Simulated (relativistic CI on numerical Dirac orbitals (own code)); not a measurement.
Hyperfine structure of Pa LXXXVI, mass number 231

Method of calculation: Dirac-Coulomb-Breit CI, separate exchange-only KLI orbitals for each configuration, a model potential for QED, unscaled Slater integrals (own radial code, finite nucleus).

Configuration list (outside the closed core 1s2): 2s²2p², 2s2p³, 2p⁴, 2s²2p3s, 2p³3s, 2s²2p3p, 2p³3p, 2s²2p3d, 2p³3d, 2s2p²3s, 2s2p²3p, 2s2p²3d, 2s²2p4s, 2s²2p4p, 2s²2p4d, 2s²2p4f. Levels of other configurations are missing.

Nuclear spin I = 3/2, μ = 1.99 μN, Q = -1.72 b (tables of Stone and Pyykkö). The electronic factors are computed for point nuclear moments, without core polarisation or the Bohr-Weisskopf and QED corrections.

| Level | E (eV) | A (GHz) | B (GHz) |
| --- | --- | --- | --- |
| 2s²2p² ³P1 | 3781.69 | -4913 | -2980 |
| 2s²2p² ¹D2 | 3798.59 | 9404 | -5780 |
| 2s²2p² ³P2 | 7628.10 | 2261 | -174 |
| 2s2p³ ⁵S°2 | 7965.80 | 16820 | -513 |
| 2s2p³ ³D°3 | 8012.53 | 21920 | 13.1 |
| 2s2p³ ³S°1 | 8138.77 | -25670 | 1180 |
| 2s2p³ ¹D°2 | 8144.15 | -2499 | 335 |
| 2s2p³ ³P°1 | 8150.82 | 59640 | -753 |

Levels with J = 0, under 50 % of one LS term, or S terms without an open s electron are left out. Small factors come from cancelling terms and can be off by tens of per cent or more.

At this charge energies of transitions that change n are usually good to better than 1 %, and those within a shell (Δn = 0) to a few per cent.

(1) Give the hyperfine levels of 2s²2p² ³P1 relative to its centre of gravity.

## Answers

(1) With K = F(F + 1) − I(I + 1) − J(J + 1), E = AK/2 + B[¾K(K + 1) − I(I + 1)J(J + 1)]/[2I(2I − 1)J(2J − 1)]: F = 1/2: 8553, F = 3/2: 7896, F = 5/2: -8115 GHz.

LS names give the leading component of a level, which can be under half, so a name can repeat, a term be missing and a line seem to break the LS rules.

The calculation behind this needed 1.7 s on one thread (processor not recorded).
